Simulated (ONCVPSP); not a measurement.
Pu (Z = 94): ONCV pseudisation with LDA (Perdew-Wang 92), non-relativistic reference atom.

Pu, optimised norm-conserving Vanderbilt (ONCV), made with ONCVPSP 4.0.1 (LDA (Perdew-Wang 92), non-relativistic). Core [Xe] 4f14 5d10, reference 5f6 6s2 6p6 (charge +2). Waves: 6s: rc 2.95 bohr, ncon 4, nbas 7, qcut 3.6 1/bohr, 2 projectors, debl 3.5 Ha; 6p: rc 1.85 bohr, ncon 3, nbas 8, qcut 3.8 1/bohr, 2 projectors, debl 1.5 Ha; d scattering state at 0.17 Ha: rc 2.50 bohr, ncon 3, nbas 6, qcut 4.6 1/bohr, 3 projectors, debl 1.6 Ha; 5f: rc 1.25 bohr, ncon 3, nbas 8, qcut 9.8 1/bohr, 2 projectors, debl 0.7 Ha. Local part: polynomial inside 1.00 bohr (lpopt 5, dvloc0 3 Ha). Core correction: polynomial model core, fcfact 0.4.

In the s channel the program set the typed energies aside and used -1.743, 0.050 Ha. In the d channel the program set the typed energies aside and used 0.050, 1.650, 3.250 Ha. In the f channel the program set the typed energies aside and used -0.759, 0.250 Ha.

All-electron outer shells of the reference configuration (LDA (PZ), non-relativistic, ld1.x):

```tsv
shell	level (eV)	outermost node (bohr)	outermost maximum (bohr)
6p	-33.29	0.90	1.64
5f	-20.64	0.41	0.95
```

Task: Estimate the cutoffs (Ha) at which the residual kinetic energy of the hardest occupied pseudo-wave falls to 1 and 0.1 mHa per electron.

Result: 50 Ha and 186 Ha.

Task: What does a ghost test show?

Result: Ghosts flagged at negative energy: s at -307.7 eV, p at -112.1 eV; GHOST(+) flagged for s at 41.5 eV, d at 112.0 eV. A true bound ghost makes a file unfit for plane-wave use.

Task: Which valence shell sets the plane-wave cutoff?

Result: 5f: 50 Ha for 1 mHa per electron, against 41 Ha for 6p.

Task: Tests: 5f6 6s2 6p6 7s2; 5f6 6s2 6p6 7s1; 5f5 6s2 6p6; 5f6 6s2 6p6 6d0.5 7s1.5. Which has the largest error in its energy relative to the reference configuration, and how large is it?

Result: 5f6 6s2 6p6 7s2, with +9.6 meV (all-electron minus pseudo) on -15.60 eV.

Time and hardware: the ONCVPSP run behind this needed 7.2 s on one thread (processor not recorded).
